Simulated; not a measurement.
A CCSD(T) single point on CH6AlNO.

```yaml
crystal:
  periodic: [false, false, false]
  atoms:
    - {symbol: N, position_ang: [-0.755942, 0.292375, 0.355702]}
    - {symbol: C, position_ang: [0.649934, 0.835599, 0.404368]}
    - {symbol: O, position_ang: [1.397241, -0.032953, -0.345322]}
    - {symbol: Al, position_ang: [0.114822, -1.184482, -0.786018]}
    - {symbol: H, position_ang: [-1.409751, 0.918552, -0.097570]}
    - {symbol: H, position_ang: [-1.123184, 0.047278, 1.266713]}
    - {symbol: H, position_ang: [0.968295, 0.879314, 1.455118]}
    - {symbol: H, position_ang: [0.646085, 1.856774, -0.000650]}
    - {symbol: H, position_ang: [-0.461185, -1.106062, -2.268518]}
    - {symbol: H, position_ang: [0.056787, -2.557496, 0.019076]}
basis:
  gaussian: {orbitals: def2-TZVPP}
correlation: {method: ccsd_t}
output: {orbitals: {seedname: orbitals}}
```

```sh
$ dft run in.yaml --threads 2 --pin off --events-out ev --progress --plain --max-ram 4352MiB
```

The program prints (abridged):

```
Functional definition: HF
1293 factors; integrals over basis functions are off by at most 1.2e-3 eV
mean field evaluation 1: about -11226.6982 eV, gradient 4.2e1 eV
mean field evaluation 2: about -11226.9157 eV, gradient 4.3e1 eV
mean field evaluation 4: about -11230.6536 eV, gradient 4.0e0 eV
mean field evaluation 8: about -11230.7092 eV, gradient 2.9e-1 eV
mean field -11230.70952224 eV, -412.7209624942 hartree, gradient 1.8e-6 eV, S^2 0.000000; 0 other end points of the search recorded, 0 dependent functions left out
8 core orbitals not correlated: weight in the atoms' cores, before any rotation towards them, 1.000 or more for the frozen orbitals, at most 0.000 for the correlated occupied ones
reference -11230.70952224 eV, -412.7209624942 hartree; 12, 12 occupied and 199, 199 virtual orbitals, 1293 factors
second order -19.30197683 eV of doubles, -0.00000000 eV of singles
cycle   1  -19.60789846 eV  change   -3.1e-1 eV  update   9.2e-2
cycle   2  -20.09245217 eV  change   -4.8e-1 eV  update   2.7e-2
cycle   3  -20.20045509 eV  change   -1.1e-1 eV  update   1.4e-2
cycle   4  -20.19138383 eV  change    9.1e-3 eV  update   3.0e-3
cycle   5  -20.19088694 eV  change    5.0e-4 eV  update   1.5e-3
cycle   6  -20.19166648 eV  change   -7.8e-4 eV  update   4.6e-4
cycle   7  -20.19152882 eV  change    1.4e-4 eV  update   1.9e-4
cycle   8  -20.19144181 eV  change    8.7e-5 eV  update   6.3e-5
cycle   9  -20.19144988 eV  change   -8.1e-6 eV  update   2.3e-5
perturbative correction -0.73391471 eV, -0.0269708683 hartree
Total energy: -11251.63488684 eV, -413.4899554594 hartree
```

Hardware: 2 threads of an Arm Neoverse V2 on a shared host. Wall time 88 s, peak host memory 3.4 GiB.

The correlation energy is -20.925 eV, 3.5 % of it from (T); the T1 diagnostic reads 0.0108.
